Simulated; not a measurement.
The thorium anion Th- inside a hard spherical wall (all orbitals vanish at R), configuration held at [Rn] 6d3 7s2 and not refilled when levels cross. All-electron calculation, scalar-relativistic Kohn-Sham, PBEsol, spin-polarised, spherical densities, point nucleus; open shells are filled with parallel spins first (spin-orbit coupling, left out, can overturn this in heavy ions). Program: a radial shooting solver on a logarithmic mesh with Libxc functionals. Eigenvalues in eV for spin up, with the zero of energy where the potential of the charges vanishes at infinity; a dash marks a level that is unbound or too diffuse for the functional's potential to be trusted. A positive occupied level is held by the wall or, in an anion where self-interaction has pushed it up, behind a barrier. The pressure on the wall is -dE/dV.

R (bohr)	E (hartree)	kinetic (hartree)	e(6s)	e(6p)	e(7s)	e(6d)	e(7p, empty)	e(7d, empty)	pressure (GPa)
12	-26441.0940	30855.158	-40.128	-17.779	-0.062	1.680	2.539	5.006	0.0394
10	-26441.0840	30855.212	-39.649	-17.312	0.284	2.078	3.160	6.756	0.216
8	-26441.0417	30855.415	-38.397	-16.107	1.264	3.112	4.782	10.495	1.52
5	-26440.4213	30857.835	-31.457	-9.738	9.614	9.732	17.627	32.595	61.5
4	-26439.1240	30862.844	-24.575	-3.359	22.783	18.038	36.206	58.919	343
3	-26433.4709	30883.683	-7.856	14.692	67.663	43.487	92.844	130.34	3040
2.5	-26423.7560	30916.706	12.267	39.319	129.71	78.255	165.95	216.36	11400
2	-26395.7784	31006.214	62.190	102.39	275.00	162.00	330.38	400.31	55700

Cost: 8 timed runs behind this took 0.27 to 0.39 s of wall time each (median 0.34 s), on one thread (processor not recorded).
